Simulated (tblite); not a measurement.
**Question.** What does the GFN2-xTB structure of `C[SiH2]C1=NOC=C1O[SiH3]` look like in three dimensions?

**Answer.** 
```xyz
18
C4H9NO2Si2 angstrom
C      3.4239   -0.2562    0.3067
Si     1.8105    0.6208   -0.1450
C      0.3905   -0.5606    0.2086
N      0.5420   -1.7671    0.6826
O     -0.6811   -2.3354    0.8146
C     -1.6145   -1.4591    0.4120
C     -0.9993   -0.3067    0.0129
O     -1.5082    0.8340   -0.4616
Si    -3.0504    1.2824   -0.7427
H      4.2845    0.3800    0.1251
H      3.5485   -1.1650   -0.2742
H      3.4312   -0.5407    1.3545
H      1.7489    0.9706   -1.5709
H      1.5924    1.8283    0.6636
H     -2.6398   -1.7639    0.4567
H     -3.6700    0.3857   -1.7200
H     -2.7912    2.6218   -1.2388
H     -3.8266    1.2375    0.4978
```

Orientation and origin are arbitrary. Atoms count from 1 in this order. The 2 C–C bonds span 1.366 Å (C6–C7, aromatic) to 1.426 Å (C3–C7, aromatic), a spread of 0.060 Å. O8 (silyl ether oxygen) is bent (angle 131.0°). Si9 (oxygen-bound silicon) is distorted tetrahedral (angles from 98.3° to 114.4°). Of the pairs four or more bonds apart, Si9···H15 is among the closest relative to their van der Waals radii: 3.30 Å, 100 % of the sum of Bondi's values.

Bonds between heavy atoms (Å): C1–Si2 1.891, Si2–C3 1.881, C3–N4 1.305, N4–O5 1.355, O5–C6 1.342, C6–C7 1.366, C7–O8 1.336, O8–Si9 1.631, C3–C7 1.426.

The geometry is computed with GFN2-xTB (gas phase).

Point group: Cs (every atom within 0.08 Å of its image). Its GFN2-xTB frequencies are all real (lowest 17 cm⁻¹). One conformer, not necessarily the lowest (C1–Si2–C3–N4 0°, C6–C7–O8–Si9 0°). 3 starts were optimised and ended at 0.00, 0.05 and 0.39 kcal/mol (GFN2-xTB); the lowest of these is shown.

Wall-clock times with 18 atoms in the input: GFN2-xTB geometry optimisation, 0.83 s; GFN2-xTB harmonic vibrations run, 1.4 s. They ran on one thread of Arm Neoverse N1. This isn't a like-for-like benchmark. The hosts were shared with other jobs, which can slow a run.
